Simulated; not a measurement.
All-electron atom: the francium ion Fr30+ in [Kr] 4d10 4f11 (the NIST ground configuration). Calculated with a radial shooting solver on a logarithmic mesh with Libxc functionals: Dirac Kohn-Sham, PBE, spin-unpolarised, spherical densities, point nucleus; open shells are shared between the two j in proportion to 2j + 1.

Normalised radial functions P(r) = r R(r) (large component), r in bohr:

r	4p3/2
0.0005785	0.0019
0.0007354	0.0029
0.0009424	0.0046
0.001198	0.0072
0.001535	0.0113
0.001952	0.0175
0.002481	0.0270
0.003179	0.0418
0.004042	0.0634
0.005179	0.0965
0.006584	0.1427
0.008437	0.2099
0.01073	0.2978
0.01363	0.4098
0.01747	0.5460
0.02221	0.6812
0.02846	0.7880
0.03618	0.8029
0.046	0.6617
0.05895	0.2970
0.07494	-0.2468
0.09603	-0.8409
0.1221	-1.1485
0.1552	-0.8927
0.1989	0.0151
0.2528	1.1308
0.324	1.8628
0.4118	1.7929
0.5278	1.1475
0.6709	0.4980
0.8529	0.1366
1.093	0.0198

4p3/2: eigenvalue -1661.6 eV, 2 radial nodes at r = 0.0677, 0.198 bohr, <r> = 0.374 bohr, 90 % of the charge inside 0.538 bohr.

Run time: the calculation behind this took 0.12 s on one thread (processor not recorded).
